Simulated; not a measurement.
All-electron atom: Mo+ in [Kr] 4d5. All-electron calculation, non-relativistic Kohn-Sham, exchange-only B88, spin-polarised, spherical densities, point nucleus; open shells are filled with parallel spins first (spin-orbit coupling, left out, can overturn this in heavy ions); relativity is left out, which matters for an element this heavy. Program: a radial shooting solver on a logarithmic mesh with Libxc functionals.

Radial electron density D(r) = 4 pi r^2 rho(r):

| r (bohr) | D(r) (e/bohr) | spin D(r) |
|---|---|---|
| 0.002752 | 3.902 | -0.000174 |
| 0.003153 | 4.953 | -0.000221 |
| 0.003612 | 6.255 | -0.000279 |
| 0.004138 | 7.855 | -0.000350 |
| 0.004779 | 9.928 | -0.000443 |
| 0.005475 | 12.29 | -0.000549 |
| 0.006273 | 15.09 | -0.000674 |
| 0.007245 | 18.56 | -0.000830 |
| 0.0083 | 22.30 | -0.001000 |
| 0.009509 | 26.46 | -0.00119 |
| 0.01089 | 30.95 | -0.00140 |
| 0.01258 | 35.88 | -0.00164 |
| 0.01441 | 40.47 | -0.00188 |
| 0.01651 | 44.71 | -0.00213 |
| 0.01892 | 48.26 | -0.00239 |
| 0.02185 | 50.88 | -0.00268 |
| 0.02503 | 52.03 | -0.00299 |
| 0.02868 | 51.78 | -0.00337 |
| 0.03286 | 50.29 | -0.00384 |
| 0.03795 | 47.90 | -0.00441 |
| 0.04348 | 45.67 | -0.00489 |
| 0.04981 | 44.44 | -0.00494 |
| 0.05753 | 45.15 | -0.00360 |
| 0.06591 | 48.15 | 0.000613 |
| 0.07551 | 53.07 | 0.0103 |
| 0.08651 | 58.71 | 0.0291 |
| 0.09991 | 63.44 | 0.0640 |
| 0.1145 | 64.83 | 0.116 |
| 0.1311 | 62.23 | 0.189 |
| 0.1502 | 56.20 | 0.283 |
| 0.1735 | 48.44 | 0.396 |
| 0.1988 | 42.85 | 0.498 |
| 0.2278 | 41.18 | 0.574 |
| 0.263 | 43.73 | 0.597 |
| 0.3013 | 47.75 | 0.544 |
| 0.3452 | 49.73 | 0.416 |
| 0.3955 | 47.05 | 0.241 |
| 0.4568 | 38.98 | 0.0642 |
| 0.5233 | 28.86 | -0.0153 |
| 0.5996 | 19.64 | 0.0669 |
| 0.6869 | 13.68 | 0.361 |
| 0.7933 | 11.28 | 0.905 |
| 0.9089 | 11.27 | 1.57 |
| 1.041 | 11.56 | 2.23 |
| 1.193 | 10.93 | 2.73 |
| 1.378 | 9.099 | 2.95 |
| 1.579 | 6.853 | 2.83 |
| 1.808 | 4.728 | 2.48 |
| 2.089 | 2.979 | 1.95 |
| 2.393 | 1.842 | 1.42 |
| 2.741 | 1.098 | 0.955 |
| 3.141 | 0.6244 | 0.584 |
| 3.627 | 0.3179 | 0.309 |
| 4.156 | 0.1518 | 0.150 |
| 4.761 | 0.06394 | 0.0637 |
| 5.455 | 0.02317 | 0.0231 |
| 6.3 | 0.006528 | 0.00653 |
| 7.217 | 0.001599 | 0.00160 |

D(r) has 4 maxima, at r = 0.0261, 0.113, 0.345, 1.03 bohr, and minima at 0.0514, 0.224, 0.839 bohr, inside which lie 2.05, 11.19, 29.15 electrons.

The calculation behind this took 0.22 s on one thread (processor not recorded).
